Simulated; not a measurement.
`FC(F)(F)C1(F)OC1(F)F` + `C=CCO` → `C=CCOC(F)(F)F` + `FC1OC1(F)F`  (substitution at a C–C bond)

Isolated molecules relaxed with PBE0-D4/def2-TZVP; ΔE leaves out vibrations. CCSD(T)/CBS adds triple-zeta CCSD(T) − MP2 to the extrapolated MP2 energy (def2 sets, frozen cores). DFT in def2-TZVPP. B3LYP here is the variant with VWN-RPA as its local correlation; programs differ in this. Each species was taken in one conformer, which may not be the lowest.

```
             level  ΔE (kJ/mol)  difference from CCSD(T)/CBS
           PBE0-D4        -33.2                         -1.1
           ωB97X-V        -35.8                         -3.7
            B2PLYP        -35.1                         -3.0
            r2SCAN        -33.7                         -1.6
             B3LYP        -35.7                         -3.6
SCS-MP2/def2-TZVPP        -33.8                         -1.7
CCSD(T)/def2-TZVPP        -33.3                         -1.2
     HF/def2-QZVPP        -47.6                        -15.5
SCS-MP2/def2-QZVPP        -33.0                         -0.9
     MP2/CBS(def2)        -31.2                          0.9
       CCSD(T)/CBS        -32.1                            0
```

Largest T1 diagnostic among the species: 0.013.

From PBE to PBE0 (25 % exact exchange), in def2-TZVPP and without D4, ΔE moves by −4.1 kJ/mol. In def2-TZVPP, CCSD(T) changes the Hartree–Fock value by +14.5 kJ/mol (the triples alone add +1.4 kJ/mol) and MP2 changes it by +15.4 kJ/mol.

CCSD(T)/CBS has its own doubt, a few kJ/mol and more with outer-core shells, so smaller differences from it don't rank the levels.

Wall-clock times of runs on species here (7 to 13 atoms): PBE0-D4/def2-TZVPP single point (4 runs), 1.4 to 8.5 s each on 2 to 4 threads, plus one NVIDIA H100 GPU for 2 of the runs; PBE0-D4/def2-TZVP vibrational analysis (3 runs), 60 to 85 s each on 2 to 4 threads, plus one NVIDIA H100 GPU for one of the runs. They ran on AMD EPYC 7R13 or Arm Neoverse V1 (where recorded). Some hosts and some GPUs were shared with other jobs. The program was a development build.
